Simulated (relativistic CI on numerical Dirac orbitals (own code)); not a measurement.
## Inner-shell lines of Nd32+

Method of calculation: Dirac-Coulomb-Breit CI, separate exchange-only KLI orbitals for each configuration, a model potential for QED, valence Slater integrals scaled by 0.85 (own radial code, finite nucleus).

CI space (outside the closed core 1s2 2s2 3s2 3p6 3d10): 2p6, 2p5 4s, 2p5 4d. Levels of other configurations are missing.

The table holds the strongest lines. The upper levels have an inner-shell vacancy. Auger decay, open to those above the ionisation limit, is not computed, and radiative decays to configurations outside the model are missing too. Absolute energies can be off by a few tenths of a per cent, and at this charge the scaling can make term splittings too narrow, so close lines can change order. LS names give the leading component, which can be well under half, for lower levels too. Brackets number the levels in order of energy.

```json
{"E (eV)": "6137.3", "Upper": "2p5 4s 1P°_1 [3]", "Lower": "2p6 1S_0 [1]", "A (s⁻¹)": "1.08e+13", "gA (s⁻¹)": "3.25e+13"}
{"E (eV)": "6338.7", "Upper": "2p5 4d 3P°_1 [5]", "Lower": "2p6 1S_0 [1]", "A (s⁻¹)": "2.28e+12", "gA (s⁻¹)": "6.83e+12"}
{"E (eV)": "6352.1", "Upper": "2p5 4d 1P°_1 [11]", "Lower": "2p6 1S_0 [1]", "A (s⁻¹)": "2.19e+14", "gA (s⁻¹)": "6.58e+14"}
{"E (eV)": "6653.5", "Upper": "2p5 4s 3P°_1 [13]", "Lower": "2p6 1S_0 [1]", "A (s⁻¹)": "3.81e+12", "gA (s⁻¹)": "1.14e+13"}
{"E (eV)": "6859.3", "Upper": "2p5 4d 3D°_1 [15]", "Lower": "2p6 1S_0 [1]", "A (s⁻¹)": "1.27e+14", "gA (s⁻¹)": "3.80e+14"}
```

Cost: the calculation behind this took 0.31 s of wall time on one thread (processor not recorded).
